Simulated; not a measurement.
One start relaxed at several levels (unnamed code in def2-TZVP with def2 ECPs; correlated levels with the program's default frozen cores; the program runs unrestricted): SnF, multiplicity 4.

```xyz
2

Sn    -0.4954    -0.4939    -0.7338
F      0.4954     0.4939     0.7338
```
Charge 0, spin multiplicity 4.

CCSD(T) started from a stationary point reached with PBE0/def2-TZVP with def2 ECPs. Bonds are judged by distance (1.2 times the sum of covalent radii, 1.32 for bridging hydrogen, 1.5 where pieces are held stiffly; atoms across a flat four-ring of two O, N, S or halogen bridges, and doubly bridged s-block atoms, are not joined).

The multiplicity alone is fixed; the levels may sit in different spatial states.

```json
[
 {"level": "PBE", "first stationary point": "minimum", "lowering from it (kcal/mol)": "0.0", "final structure": "same bonds", "point group": "C∞v", "F–Sn bonds (Å)": "1.991", "lowest mode (cm⁻¹)": "473", "rough cost (core-s, shared machine)": "20"},
 {"level": "r2SCAN", "first stationary point": "minimum", "lowering from it (kcal/mol)": "0.0", "final structure": "same bonds", "point group": "C∞v", "F–Sn bonds (Å)": "1.951", "lowest mode (cm⁻¹)": "531", "rough cost (core-s, shared machine)": "30"},
 {"level": "B3LYP (VWN5)", "first stationary point": "minimum", "lowering from it (kcal/mol)": "0.0", "final structure": "same bonds", "point group": "C∞v", "F–Sn bonds (Å)": "1.986", "lowest mode (cm⁻¹)": "466", "rough cost (core-s, shared machine)": "30"},
 {"level": "PBE0", "first stationary point": "minimum", "lowering from it (kcal/mol)": "0.0", "final structure": "same bonds", "point group": "C∞v", "F–Sn bonds (Å)": "1.951", "lowest mode (cm⁻¹)": "522", "rough cost (core-s, shared machine)": "30"},
 {"level": "CCSD(T)", "first stationary point": "minimum", "lowering from it (kcal/mol)": "0.0", "final structure": "same bonds", "point group": "C∞v", "F–Sn bonds (Å)": "[?]", "lowest mode (cm⁻¹)": "[?]", "rough cost (core-s, shared machine)": "2000 (from a pre-relaxed start)"}
]
```

Question: Estimate the withheld CCSD(T) entries.

Answer: 
- CCSD(T), F–Sn bonds (Å): 1.933
- CCSD(T), lowest mode (cm⁻¹): 574

Spin–orbit coupling is left out, which matters for heavy atoms.
PBE: At this level the state lies 93.2 kcal/mol above the end found at multiplicity 2.
PBE, r2SCAN: At the end point <S²> = 3.75.
r2SCAN: At this level the state lies 87.0 kcal/mol above the end found at multiplicity 2.
B3LYP (VWN5): At this level the state lies 96.4 kcal/mol above the end found at multiplicity 2.
B3LYP (VWN5), PBE0: At the end point <S²> = 3.76.
PBE0: At this level the state lies 89.6 kcal/mol above the end found at multiplicity 2.
CCSD(T): At this level the state lies 88.1 kcal/mol above the end found at multiplicity 2.
CCSD(T): At the end point <S²> of the reference = 3.76.
CCSD(T): Frozen orbitals beyond the core potentials: 5.
